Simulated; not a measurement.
Born–Oppenheimer molecular dynamics of F3GeH3 (7 atoms, charge 0, multiplicity 1). It starts at the highest image of a converged band. Of that band: Neighbouring images differ by up to 1.9 eV, so the band resolves the path poorly. A vibrational analysis at the climbing image gives one clearly imaginary mode, 1583i cm⁻¹: a first-order saddle point.

Theory: RHF/def2-SVP.

- ensemble: NVE (velocity Verlet)
- time step: 0.5 fs
- steps asked: 200
- starting velocities drawn for: 300 K
- seed: 10921

Frames 2.5 fs apart, positions in Å, forces in eV/Å.

Velocities at 30.0 fs (Å/ps):

```
Ge 2.93 -4.62 4.32
F -4.84 10.24 -25.69
F 2.27 2.14 -2.54
F -2.47 -1.77 11.23
H -1.35 7.66 -4.36
H -46.26 57.53 -3.39
H -68.34 67.70 16.73
```

```xyz
7
Properties=species:S:1:pos:R:3:forces:R:3 time_fs=30.0 energy_less_start_eV=-1.702 T=2933
Ge -0.209 -0.131 -0.067 0.47 0.24 0.01
F -0.239 -0.690 1.572 -1.13 0.64 -0.58
F 1.327 0.541 0.157 0.23 0.19 -0.73
F -0.992 1.087 -1.051 0.37 -0.60 1.40
H -0.566 -1.333 -0.857 0.19 -0.53 -0.30
H -2.030 1.666 0.944 -0.07 0.42 -0.45
H -2.075 1.230 1.527 -0.07 -0.35 0.64
7
Properties=species:S:1:pos:R:3:forces:R:3 time_fs=32.5 energy_less_start_eV=-1.742 T=2995
Ge -0.202 -0.142 -0.057 0.54 1.05 -2.82
F -0.253 -0.663 1.508 -1.27 -0.23 2.23
F 1.333 0.546 0.149 0.25 0.13 -0.73
F -0.998 1.082 -1.021 0.30 -0.55 1.43
H -0.563 -1.330 -0.877 0.28 -0.45 -0.25
H -2.149 1.813 0.935 -0.18 -0.44 0.75
H -2.247 1.399 1.575 0.09 0.49 -0.62
7
Properties=species:S:1:pos:R:3:forces:R:3 time_fs=35.0 energy_less_start_eV=-1.580 T=2744
Ge -0.194 -0.153 -0.049 0.73 1.68 -6.75
F -0.271 -0.638 1.451 -1.53 -1.37 5.91
F 1.340 0.552 0.140 0.25 0.06 -0.70
F -1.002 1.075 -0.986 0.17 -0.45 1.38
H -0.544 -1.353 -0.911 0.44 0.05 0.08
H -2.276 1.941 0.959 -0.02 0.06 -0.08
H -2.415 1.588 1.597 -0.03 -0.03 0.16
7
Properties=species:S:1:pos:R:3:forces:R:3 time_fs=37.5 energy_less_start_eV=-1.351 T=2391
Ge -0.185 -0.162 -0.046 1.24 2.21 -9.96
F -0.293 -0.617 1.413 -1.86 -2.29 9.07
F 1.347 0.559 0.128 0.20 -0.03 -0.63
F -1.007 1.066 -0.947 -0.05 -0.25 1.18
H -0.499 -1.373 -0.941 0.49 0.35 0.30
H -2.405 2.071 0.980 0.10 0.19 -0.43
H -2.585 1.778 1.628 -0.13 -0.18 0.47
7
Properties=species:S:1:pos:R:3:forces:R:3 time_fs=40.0 energy_less_start_eV=-1.418 T=2496
Ge -0.176 -0.169 -0.052 1.92 2.21 -10.09
F -0.322 -0.603 1.404 -2.05 -2.36 9.56
F 1.355 0.565 0.113 0.11 -0.12 -0.54
F -1.011 1.057 -0.904 -0.36 0.07 0.85
H -0.425 -1.375 -0.955 0.39 0.21 0.20
H -2.531 2.209 0.985 -0.27 -0.29 0.79
H -2.759 1.960 1.677 0.26 0.30 -0.77
7
Properties=species:S:1:pos:R:3:forces:R:3 time_fs=42.5 energy_less_start_eV=-1.841 T=3148
Ge -0.165 -0.175 -0.065 2.37 1.52 -6.79
F -0.357 -0.596 1.423 -1.84 -1.57 6.90
F 1.364 0.571 0.098 0.01 -0.21 -0.42
F -1.016 1.048 -0.858 -0.75 0.48 0.42
H -0.328 -1.366 -0.958 0.21 -0.22 -0.12
H -2.668 2.334 1.024 0.11 0.07 -0.29
H -2.922 2.155 1.694 -0.11 -0.07 0.30
7
Properties=species:S:1:pos:R:3:forces:R:3 time_fs=45.0 energy_less_start_eV=-2.252 T=3782
Ge -0.151 -0.179 -0.085 2.41 0.35 -2.44
F -0.398 -0.594 1.465 -1.26 -0.56 3.00
F 1.373 0.576 0.081 -0.06 -0.25 -0.30
F -1.024 1.040 -0.811 -1.15 0.89 -0.01
H -0.218 -1.369 -0.968 0.05 -0.42 -0.26
H -2.801 2.461 1.052 0.12 0.04 -0.28
H -3.091 2.348 1.722 -0.12 -0.04 0.28
7
Properties=species:S:1:pos:R:3:forces:R:3 time_fs=47.5 energy_less_start_eV=-2.407 T=4023
Ge -0.136 -0.183 -0.106 2.18 -0.98 0.83
F -0.443 -0.594 1.516 -0.56 0.17 -0.31
F 1.381 0.580 0.063 -0.08 -0.24 -0.19
F -1.036 1.036 -0.764 -1.43 1.13 -0.33
H -0.106 -1.394 -0.990 -0.11 -0.08 0.00
H -2.929 2.590 1.068 -0.38 -0.07 0.79
H -3.263 2.539 1.761 0.38 0.06 -0.79
7
Properties=species:S:1:pos:R:3:forces:R:3 time_fs=50.0 energy_less_start_eV=-2.326 T=3899
Ge -0.119 -0.188 -0.127 1.75 -1.81 2.76
F -0.490 -0.594 1.566 0.08 0.56 -2.49
F 1.389 0.584 0.044 -0.05 -0.20 -0.10
F -1.052 1.034 -0.719 -1.47 1.09 -0.48
H -0.001 -1.424 -1.012 -0.31 0.36 0.31
H -3.073 2.715 1.119 0.24 -0.02 -0.44
H -3.420 2.733 1.766 -0.24 0.02 0.43
7
Properties=species:S:1:pos:R:3:forces:R:3 time_fs=52.5 energy_less_start_eV=-2.121 T=3582
Ge -0.101 -0.194 -0.145 1.03 -1.70 3.92
F -0.536 -0.592 1.609 0.61 0.71 -3.75
F 1.397 0.586 0.025 0.03 -0.12 -0.02
F -1.072 1.037 -0.674 -1.20 0.71 -0.46
H 0.086 -1.434 -1.018 -0.47 0.40 0.32
H -3.208 2.839 1.152 0.06 -0.02 -0.09
H -3.585 2.929 1.788 -0.05 0.02 0.08
7
Properties=species:S:1:pos:R:3:forces:R:3 time_fs=55.0 energy_less_start_eV=-1.885 T=3217
Ge -0.082 -0.201 -0.161 0.01 -0.75 4.74
F -0.581 -0.587 1.640 1.04 0.72 -4.41
F 1.406 0.589 0.006 0.14 -0.04 0.04
F -1.097 1.041 -0.631 -0.68 0.10 -0.36
H 0.146 -1.422 -1.005 -0.50 -0.02 0.00
H -3.340 2.962 1.182 -0.44 0.17 0.69
H -3.752 3.124 1.812 0.45 -0.17 -0.70
7
Properties=species:S:1:pos:R:3:forces:R:3 time_fs=57.5 energy_less_start_eV=-1.675 T=2893
Ge -0.063 -0.209 -0.172 -1.15 0.41 5.26
F -0.622 -0.580 1.657 1.39 0.65 -4.71
F 1.414 0.591 -0.013 0.23 0.02 0.07
F -1.123 1.046 -0.589 -0.04 -0.58 -0.28
H 0.176 -1.412 -0.993 -0.45 -0.50 -0.34
H -3.491 3.093 1.242 0.37 -0.20 -0.50
H -3.901 3.312 1.807 -0.36 0.20 0.49
```

Of the whole run (100 fs, mean temperature of the second half 2810 K): The conserved energy stayed within 0.16 meV per atom of its start (net change -0.001 meV per atom), so the integration is sound. The kinetic energy rose, since the run started high on the potential surface and went downhill. It ends in pieces (F3GeH + H2), so much of that is their flight and rotation, not heat. A run of 0.1 ps of so small a system gives no equilibrium averages. The orbitals stay closed-shell, which can raise the energy where a bond breaks towards radicals; this wasn't checked here.

Time of the run: 5.5 min on 1 thread of Arm Neoverse V2, with other jobs on the host, peak memory 0.17 GiB.
